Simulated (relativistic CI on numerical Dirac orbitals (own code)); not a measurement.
Level scheme of Pa75+

These numbers are calculated, not measured: Dirac-Coulomb-Breit CI, KLI orbitals optimised for each configuration, QED by a radiative potential, unscaled Slater integrals (own radial code, finite nucleus).

Configuration list (outside the closed core [Ne]): 3s2.3p4, 3s2.3p3.3d, 3s.3p5, 3p6, 3s.3p4.3d, 3s.3p3.3d2, 3p5.3d, 3s2.3p2.3d.4p, 3s2.3p3.4s, 3s.3p3.3d.4s, 3p5.4s, 3s2.3p3.4p, 3p5.4p, 3s2.3p3.4d, 3s2.3p3.4f, 3s.3p4.4s, 3p4.3d.4p, 3s.3p4.4p, 3s.3p4.4d, 3s.3p4.4f, 3s2.3p3.5s, 3s2.3p2.4s.4p, 3s2.3p3.5p, 3s2.3p3.5d, 3s2.3p3.5f, 3s2.3p3.5g, 3s.3p3.4s2, 3s.3p4.5s, 3s2.3p2.3d2, 3s2.3p.3d3, 3s.3p2.3d3, 3s2.3p.3d2.4s, 3s2.3p.3d2.4p, 3s2.3p.3d2.4d, 3p4.3d2, 3p3.3d3, 3p3.3d2.4s, 3p3.3d2.4p, 3p3.3d2.4d, 3s2.3p2.3d.4s, 3s.3p2.3d2.4s, 3s2.3p.3d.4s2, 3s2.3p.3d.4s.4p, 3s2.3p.3d.4s.4d, 3p4.3d.4s, 3p3.3d.4s2, 3p3.3d.4s.4p, 3p3.3d.4s.4d, 3s2.3p2.4s2, 3s.3p2.3d.4s2, 3s2.3p.4s2.4p, 3s2.3p.4s2.4d, 3s2.3p2.4p2, 3s2.3p.3d.4p2, 3s.3p2.3d.4p2, 3s2.3p.4s.4p2, 3s2.3p.4p3, 3s2.3p.4p2.4d, 3s.3p3.4s.4p, 3s.3p2.3d.4s.4p, 3s.3p2.4s2.4p, 3s.3p2.4s.4p2, 3s.3p2.4s.4p.4d. Double excitations out of closed p, d and f shells are left out; levels of such configurations are missing from the list, as are those of other unlisted configurations, and high levels can miss mixing partners. These lack a partner that the ground configuration has and come out too high: 3s2.3p3.4f, 3s.3p4.4p, 3s.3p4.4d, 3s.3p4.4f, 3s2.3p3.5s.

The lowest level is 3s2.3p4 3P_2, with 67 % of that term; Hund's rules for 3s2.3p4 give 3P with J = 2, in agreement.

```tsv
No.	Configuration	Term	J	E (Ry)	%	Lifetime (s)	jj configuration (%)
1	3s2.3p4	3P	2	0.0000	67		3p3/2^2 (100)
2	3s2.3p4	1S	0	1.9320	65	4.40e-02	3p3/2^2 (99)
3	3p3(2P°).3d	3D°	2	22.5664	33	6.12e-11	3p3/2 3d3/2 (100)
4	3p3(2P°).3d	3F°	3	23.4419	27	1.81e-10	3p3/2 3d3/2 (99)
5	3p3(2P°).3d	3D°	1	23.4479	35	2.72e-11	3p3/2 3d3/2 (100)
6	3p3(2P°).3d	3P°	0	23.4671	64	3.65e-01	3p3/2 3d3/2 (100)
7	3p3(2P°).3d	3F°	4	38.2532	51	2.10e-08	3p3/2 3d5/2 (100)
8	3p3(2D°).3d	3D°	2	39.0954	34	1.90e-12	3p3/2 3d5/2 (99)
9	3p3(2P°).3d	3D°	3	40.7914	46	6.54e-13	3p3/2 3d5/2 (99)
10	3p3(4S°).3d	3D°	1	41.9578	32	1.02e-12	3p3/2 3d5/2 (99)
11	3p2(1S).3d2(3F)	3F	2	46.1527	41	1.99e-11	3p1/2^2 3d3/2^2 (100)
12	3p2(3P).3d2(1S)	3P	0	48.6805	59	1.43e-11	3p1/2^2 3d3/2^2 (99)
13	3p2(1S).3d2(3F)	3F	3	62.4147	33	1.20e-12	3p1/2^2 3d3/2 3d5/2 (100)
14	3p2(1S).3d2(3P)	3P	2	63.4705	23	1.08e-12	3p1/2^2 3d3/2 3d5/2 (99)
15	3p2(1S).3d2(1G)	1G	4	63.8798	26	1.04e-12	3p1/2^2 3d3/2 3d5/2 (99)
16	3p2(1S).3d2(3P)	3P	1	64.0281	38	1.02e-12	3p1/2^2 3d3/2 3d5/2 (99)
17	3s2.3p4	3P	1	71.0961	99	9.11e-11	3p1/2 3p3/2^3 (99)
18	3s2.3p4	1D	2	71.9516	67	8.77e-11	3p1/2 3p3/2^3 (99)
19	3p2(1S).3d2(3F)	3F	4	79.4970	33	6.13e-13	3p1/2^2 3d5/2^2 (99)
20	3p2(1S).3d2(3P)	3P	2	80.4572	22	5.37e-13	3p1/2^2 3d5/2^2 (99)
21	3p2(3P).3d2(1S)	3P	0	83.0031	62	4.80e-13	3p1/2^2 3d5/2^2 (99)
22	3s.3p5	3P°	2	90.0865	84	2.09e-13	3s 3p3/2^3 (84)
23	3s.3p5	1P°	1	91.5799	26	3.27e-13	3p1/2 3p3/2^2 3d3/2 (59)
24	3p3(2D°).3d	3F°	2	92.6543	44	5.83e-11	3p1/2 3p3/2^2 3d3/2 (98)
25	3p3(4S°).3d	5D°	0	92.8142	55	2.77e-11	3p1/2 3p3/2^2 3d3/2 (99)
26	3p3(2D°).3d	3D°	1	93.2147	37	3.22e-13	3p1/2 3p3/2^2 3d3/2 (74)
27	3p3(2D°).3d	3G°	3	93.3924	37	3.47e-12	3p1/2 3p3/2^2 3d3/2 (99)
28	3p3(2D°).3d	3G°	4	94.0392	50	5.28e-10	3p1/2 3p3/2^2 3d3/2 (100)
29	3p3(2P°).3d	3F°	2	95.4655	69	8.81e-13	3p1/2 3p3/2^2 3d3/2 (98)
30	3p3(2D°).3d	3D°	3	96.8410	34	6.20e-14	3p1/2 3p3/2^2 3d3/2 (99)
```

Energies count from the lowest computed level; ° marks odd parity; lifetimes are radiative, by E1, M1, E2, M2, E3 decay to levels of this space only. Percentages are summed over parent terms; the parents shown are those of the largest component, closed shells are left out there. Filled j subshells are mostly left out of the jj labels.

The mean weight of the leading LS term, summed over parents, in these 30 levels is 46 %, and that of the leading jj configuration (from the same eigenvectors) 97 %, so jj coupling describes them better and the LS labels are nominal.

At this charge energies of transitions that change n are usually good to better than 1 %, and those within a shell (Δn = 0) to a few per cent.

LS names give the leading component of a level, which can be under half, so a name can repeat, a term be missing and a line seem to break the LS rules.

The calculation behind this needed 17 s on one thread of Arm Neoverse V1. The host was shared with other jobs.
